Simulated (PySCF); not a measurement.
Functional dependence of a UV spectrum

Species: C3H7ClSi.
SMILES with atom numbers: `[CH3:1][Si:2]1([Cl:3])[CH2:4][CH2:5]1` (hydrogens: H6, H7, H8 on C1; H9, H10 on C4; H11, H12 on C5)

Linear-response calculations in the def2-SVPD basis (PySCF; singlets by full response, triplets Tamm–Dancoff, core orbitals frozen in the response; HF means time-dependent Hartree–Fock). 'Strongest' is the level of largest summed f among the singlets computed (10 roots, of which the last may lack a degenerate partner); it can jump between rows when another state enters that window. S1 is the lowest singlet of each run and needn't be the same state throughout; f(S1) is that of one state. Isolated species at its PBE0-D3(BJ)/def2-SVP geometry, gas phase.

```csv
functional,kind,S1 (eV),f(S1),strongest (eV),T1 (eV),HOMO (eV),gap (eV),"ionisation energy, ΔSCF (eV)"
LDA,LDA,5.26,0.001,7.24,4.92,-5.81,5.09,8.83
PBE,GGA,5.25,0.001,7.21,4.86,-5.70,5.12,8.68
B3LYP,"global hybrid, 20% exact exchange",5.67,0.001,7.71,5.24,-6.67,6.60,8.87
PBE0,"global hybrid, 25% exact exchange",5.86,0.001,7.95,5.32,-6.87,7.07,8.87
BHandHLYP,"global hybrid, 50% exact exchange",6.28,0.001,7.28,5.72,-7.94,8.70,8.90
CAM-B3LYP,range-separated hybrid,6.10,0.001,8.20,5.57,-8.19,9.10,8.98
wB97X-D,range-separated hybrid,6.20,0.000,8.43,5.67,-8.72,10.52,8.95
LC-wPBE,range-separated hybrid,6.55,0.000,7.67,5.83,-9.53,11.48,9.10
HF,Hartree–Fock,7.09,0.001,9.35,6.22,-9.58,11.79,not settled
```

S1 runs from 5.25 eV (PBE) to 7.09 eV (HF), a spread of 1.83 eV, while the orbital gap spreads over 6.7 eV. Along PBE (0%), B3LYP (20%), PBE0 (25%), BHandHLYP (50%), HF (100%) S1 rises with the share of exact exchange. −ε(HOMO) comes closest to its own ΔSCF ionisation energy with wB97X-D (-0.23 eV) and misses most with LDA (-3.02 eV). 'Not settled' means that the ion's SCF failed to converge or may have ended in another state than the lowest.

Without π bonds the low states are Rydberg-like; a valence basis with one diffuse set may place them up to an eV too high.

Time and hardware: 9 timed runs behind this (inputs of 12 atoms) took 10 to 48 s of wall time each (median 31 s), on one thread of Arm Neoverse V1. For example: TDDFT HF/def2-SVPD, 10 s; TDDFT B3LYP/def2-SVPD, 30 s; TDDFT PBE0/def2-SVPD, 30 s; TDDFT wB97X-D/def2-SVPD, 34 s; TDDFT CAM-B3LYP/def2-SVPD, 37 s; TDDFT LC-wPBE/def2-SVPD, 48 s. This isn't a like-for-like benchmark. The hosts were shared with other jobs, which can slow a run.
